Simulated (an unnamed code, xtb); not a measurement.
AlClH4Si2: which of two structures lies lower

Structure a: a singlet given by its coordinates. Structure b: a singlet given by its coordinates. Both are isolated molecules in the gas phase, relaxed with PBE-D3(BJ)/def2-SVP.

a (Å):

```tsv
atom	x (Å)	y (Å)	z (Å)
Al	0.5772	-0.2692	-0.2991
Cl	-0.6613	-1.6995	0.6513
Si	1.7254	0.9753	-1.8726
Si	-0.3609	2.1190	-1.2879
H	0.6980	-0.2105	-2.3015
H	-0.0755	3.3267	-0.4375
H	-1.3687	1.3148	-0.4527
H	-1.1456	2.5298	-2.5073
```

Close contacts (Å): Al1–Cl2 2.12, Al1–Si3 2.31, Al1–Si4 2.75, Si3–Si4 2.45, Al1–H5 2.01, Si3–H5 1.63, Si4–H6 1.50, Si4–H7 1.54, Si4–H8 1.51.

b (Å):

```xyz
8

Al   -1.0815    1.4890    0.0954
Cl    0.3070    1.9603    1.6401
Si   -0.6308   -0.4366   -1.2894
Si    1.0646    0.8041   -1.9961
H    -2.4311    2.3359    0.0398
H    -1.4975   -0.3798   -2.5402
H     1.4540    1.1103   -3.4214
H     2.1544    1.2691   -1.0697
```

Close contacts (Å): Al1–Cl2 2.13, Al1–Si3 2.41, Si3–Si4 2.22, Al1–H5 1.59, Si3–H6 1.52, Si4–H7 1.51, Si4–H8 1.50.

Energies in hartree; the thermal terms are from PBE-D3(BJ)/def2-SVP harmonic frequencies (ideal gas, rigid rotor, one conformer each, 1000 K, 1 atm) and include the zero-point energy:

|  | a | b |
| --- | --- | --- |
| E, CCSD(T)/def2-SVP | −1281.675684 | −1281.672200 |
| E, MP2/def2-SVP | −1281.603991 | −1281.600147 |
| E, MP2/def2-TZVPP | −1282.171226 | −1282.163956 |
| zero-point energy | 0.033242 | 0.032311 |
| H(1000 K) − E | 0.079673 | 0.079609 |
| G(1000 K) − E | −0.121877 | −0.125017 |

Correct the CCSD(T) difference for the basis set by the MP2 change, then work out ΔE, ΔE₀, ΔH and ΔG for a → b in kcal/mol (1 Eh = 627.51 kcal/mol) and the equilibrium ratio [b]/[a].

1. Differences b − a: CCSD(T) +0.003484, MP2 in the small set +0.003844, MP2 in the large set +0.007270 Eh.
2. ΔE = +0.003484 + (+0.007270 − (+0.003844)) = +0.006910 Eh = +4.34 kcal/mol.
3. ΔE₀ = ΔE + ΔZPE = +0.006910 + (−0.000931) Eh = +3.75 kcal/mol.
4. ΔH = ΔE + (−0.000064) Eh = +4.30 kcal/mol.
5. ΔG = ΔE + (−0.003140) Eh = +2.37 kcal/mol, so ΔS = (ΔH − ΔG)/T = +8.1 J/(mol K).
6. kT = 3.1668 mEh, so K = [b]/[a] = exp(−ΔG/kT) = exp(−1.19) ≈ 0.3.

Structure a is favoured at this temperature. An error of 1 kcal/mol in ΔG would change K by a factor of 1.7. HF/def2-SVP gave ΔE the other sign. Mirror images and further conformers aren't counted.

Other levels gave ΔE = +6.3 (PBE-D3(BJ)/def2-SVP); −1.3 (HF/def2-SVP); +2.4 (MP2/def2-SVP); +2.2 (CCSD(T)/def2-SVP) kcal/mol. The correlated steps freeze 20 core orbitals. Programs: unnamed code.

Run times: 14 timed runs behind this (inputs of 8 atoms) took 0.78 s to 2.9 min of wall time each (median 12 s), on one thread of AMD EPYC (Zen 3). The hosts were shared, and the unnamed code was a development build.
